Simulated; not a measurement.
Gas-phase electronic energies from the program, PBE0-D4/def2-TZVP geometries. CBS: MP2 limit from def2 TZ/QZ plus the TZ coupled-cluster correction, frozen cores. Double bonds are as drawn, so ΔE can hold a change between cis and trans. Functionals use def2-TZVPP. B3LYP here is the variant with VWN-RPA as its local correlation; programs differ in this. For Ga outer-core shells are correlated without core-valence functions, which leaves a few kJ/mol of doubt a bond. Scalar relativity is left out up to krypton. Each species was taken in one conformer, which may not be the lowest.

Consider the formal exchange of groups at a Ga–N bond: `C[O][Ga]([NH2])[F]` + `C/C=[CH]\[GaH2]` → `C[O][Ga]([F])[GaH2]` + `C/C=C/N`.

`C[O][Ga]([NH2])[F]`:

Z-matrix (Å, degrees):
```
C
O 1 1.411
H 1 1.095 2 109.5
H 1 1.095 2 109.5 3 -118.4
H 1 1.095 2 113.1 3 120.8
Ga 2 1.764 1 122.8 3 -120.0
F 6 1.755 2 116.4 1 -0.5
N 6 1.797 2 124.2 1 175.8
H 8 1.006 6 120.0 2 166.0
H 8 1.006 6 120.6 2 18.1
```

`C/C=[CH]\[GaH2]`:

Cartesian coordinates in Å:
```
C -1.129 -0.660 -0.828
C -0.650 -0.621 0.581
C 0.399 0.058 1.060
Ga 1.611 1.200 0.050
H -0.517 -0.048 -1.491
H -1.129 -1.689 -1.204
H -2.166 -0.312 -0.890
H -1.242 -1.224 1.273
H 0.586 -0.045 2.128
H 1.452 1.434 -1.495
H 2.787 1.907 0.817
```

`C[O][Ga]([F])[GaH2]`:

Z-matrix (Å, degrees):
```
C
O 1 1.401
H 1 1.095 2 110.1
H 1 1.096 2 110.1 3 119.0
H 1 1.102 2 113.7 3 -120.5
Ga 2 1.781 1 123.4 3 121.0
Ga 6 2.461 2 130.0 1 -0.1
F 6 1.760 2 109.5 1 179.9
H 7 1.568 6 119.9 2 -90.3
H 7 1.568 6 119.9 2 90.3
```

`C/C=C/N`:

Cartesian coordinates in Å:
```
C 0.095 -0.871 -1.475
C -0.414 -0.261 -0.213
C 0.347 0.417 0.644
N -0.040 0.917 1.880
H -0.440 -0.496 -2.353
H 1.157 -0.654 -1.616
H -0.021 -1.961 -1.477
H -1.469 -0.402 0.018
H 1.403 0.563 0.425
H -1.038 0.975 2.016
H 0.419 1.772 2.152
```

| level | ΔE (kJ/mol) | difference from CCSD(T)/CBS |
| --- | --- | --- |
| PBE-D4 | 3.7 | -35.0 |
| r2SCAN-D4 | 19.0 | -19.7 |
| PBE0-D4 | 12.7 | -26.0 |
| PBE | 1.3 | -37.4 |
| PBE0 | 10.7 | -28.0 |
| B3LYP | 11.9 | -26.8 |
| HF/def2-TZVPP | 34.9 | -3.8 |
| MP2/def2-TZVPP | 47.2 | 8.5 |
| CCSD/def2-TZVPP | 38.7 | 0.0 |
| HF/CBS(def2) | 34.7 | -4.0 |
| CCSD(T)/CBS | 38.7 | 0 |

Largest T1 diagnostic among the species: 0.015.

In def2-TZVPP, CCSD(T) changes the Hartree–Fock value by +4.0 kJ/mol (the triples alone add +0.2 kJ/mol) and MP2 changes it by +12.3 kJ/mol. The D4 term adds +4.1 kJ/mol with B3LYP and +2.0 kJ/mol with PBE0; it sums over pairs of atoms, weighted by their polarisabilities, and B3LYP, whose exchange is more repulsive, gets the larger term.

CCSD(T)/CBS has its own doubt, a few kJ/mol and more with outer-core shells, so smaller differences from it don't rank the levels.

Wall times of runs on species here (10 to 11 atoms): PBE-D4/def2-TZVPP single point (4 runs), 1.4 to 5 s each on 2 to 4 threads; PBE0-D4/def2-TZVPP single point (4 runs), 1.7 to 7.5 s each on 2 to 4 threads; r2SCAN-D4/def2-TZVPP single point (4 runs), 2.5 to 9.6 s each on 2 to 4 threads; PBE0-D4/def2-TZVP relaxation (4 runs), 16 to 49 s each on 2 to 4 threads, plus one NVIDIA H100 GPU for 2 of the runs; CCSD(T)/def2-TZVPP single point (4 runs), 9 s to 1.9 min each on 2 to 4 threads, plus one NVIDIA H100 GPU for 2 of the runs; PBE0-D4/def2-TZVP vibrational analysis (3 runs), 83 s to 2.4 min each on 2 to 4 threads, plus one NVIDIA H100 GPU for one of the runs. They ran on various AMD EPYC, Arm Neoverse and Intel Xeon processors. The hosts and some GPUs were shared, so the times are rough. The program was a development build.
